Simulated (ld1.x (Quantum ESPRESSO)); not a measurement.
# Sc PAW: all-electron and pseudo phase curves

scandium, PAW, made with ld1.x (Quantum ESPRESSO) 7.5 (LDA (PZ), scalar-relativistic). Core [Ar], reference 3d1 4s2 4p0. Waves: 4s (bound): rcut 2.85, rcutus 3.35 bohr; 4s channel at 0.15 Ry: rcut 2.85, rcutus 3.35 bohr; 4p (bound, empty): rcut 3.60, rcutus 4.65 bohr; 4p channel at 5 Ry: rcut 3.60, rcutus 4.65 bohr; 3d (bound): rcut 2.45, rcutus 2.75 bohr; 3d channel at 0.2 Ry: rcut 2.45, rcutus 2.75 bohr. Local part: all-electron potential smoothed inside 3.70 bohr (lloc = -2). Core correction: Bessel-smoothed model core inside 1.65 bohr. Augmentation charge: PSQ, radius 2.15 bohr.

The phase is arctan(r·u′/u) with u = r·R(r), unwrapped; energies in Ry, scanned from -2 to 5 Ry. A pole is an energy at which the radial function vanishes at the test radius. The pseudo phase is shifted by a multiple of π to meet the all-electron one at the reference energy, and phase errors are pseudo minus all-electron; the curves can meet again beyond the range given. Levels narrower than the energy grid can be missing from the lists of poles.

| channel | radius (bohr) | reference energy (Ry) | poles, all-electron | poles, pseudo | unbroken range about the reference energy with phases within 0.05 rad | phase error 1 Ry above the reference energy (rad) |
| --- | --- | --- | --- | --- | --- | --- |
| s | 5.08 | -0.32 | -0.14, 1.70, 4.58 | -0.14, 1.67, 3.44 | below 2.4 | -0.004 |
| p | 5.08 | -0.11 | 0.23, 2.12 | 0.30, 3.60 | below 0.3 | +0.422 |
| d | 5.08 | -0.25 | -0.23, 0.93, 2.89 | -0.23, 0.93, 3.06 | below 1.6 | +0.001 |

Phases in the s channel:

| E (Ry) | all-electron | pseudo |
| --- | --- | --- |
| -2.00 | 1.420 | 1.420 |
| -1.76 | 1.407 | 1.407 |
| -1.52 | 1.391 | 1.391 |
| -1.28 | 1.369 | 1.369 |
| -1.04 | 1.335 | 1.335 |
| -0.80 | 1.270 | 1.270 |
| -0.56 | 1.068 | 1.068 |
| -0.32 | -1.046 | -1.046 |
| -0.08 | -1.626 | -1.626 |
| 0.16 | -1.783 | -1.783 |
| 0.40 | -2.005 | -2.005 |
| 0.64 | -2.952 | -2.955 |
| 0.88 | -4.270 | -4.273 |
| 1.12 | -4.536 | -4.538 |
| 1.36 | -4.636 | -4.638 |
| 1.60 | -4.694 | -4.697 |
| 1.84 | -4.738 | -4.744 |
| 2.08 | -4.781 | -4.793 |
| 2.32 | -4.833 | -4.866 |
| 2.56 | -4.919 | -5.058 |
| 2.80 | -5.145 | -6.912 |
| 3.04 | -6.510 | -7.679 |
| 3.28 | -7.507 | -7.804 |
| 3.52 | -7.684 | -7.877 |
| 3.76 | -7.754 | -7.963 |
| 4.00 | -7.795 | -8.231 |
| 4.24 | -7.823 | -10.469 |
| 4.48 | -7.845 | -10.828 |
| 4.72 | -7.865 | -10.907 |
| 4.96 | -7.885 | -10.946 |

Run time: the run behind this took 2.8 s of wall time on one thread (processor not recorded).
